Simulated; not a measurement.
Spin states of [AlH2]+ ([AlH2+]). Each multiplicity (1, 3) was relaxed separately from this start (or a copy with other small noise):

```xyz
3

Al     0.0047    -0.0086    -0.0069
H      0.2413    -1.5182     0.0890
H     -0.2460     1.5268    -0.0821
```

Charge 1. Energies are electronic, without zero-point terms. Only these multiplicities were tried. The multiplicity alone is fixed; the spatial state is the one that the search reached.

**Question.** Give the order of the spin states from PBE0/cc-pVTZ (unrestricted).

**Answer.** Singlet < triplet. The singlet lies lowest; the triplet follows 64.1 kcal/mol above it.

| state | ΔE (kcal/mol) | <S²> | point group | bonding | Hessian |
|---|---|---|---|---|---|
| singlet | 0.0 | 0.00 | D∞h | same bonds, linear | minimum |
| triplet | 64.1 | 2.01 | C2v | same bonds, bent, 63°, with the ligands H···H only 1.80 Å apart | minimum |

- singlet: distances Al1–H2 1.555 Å, Al1–H3 1.555 Å; angles at Al1 180°.
- triplet: distances Al1–H2 1.727 Å, Al1–H3 1.728 Å; angles at Al1 63°.
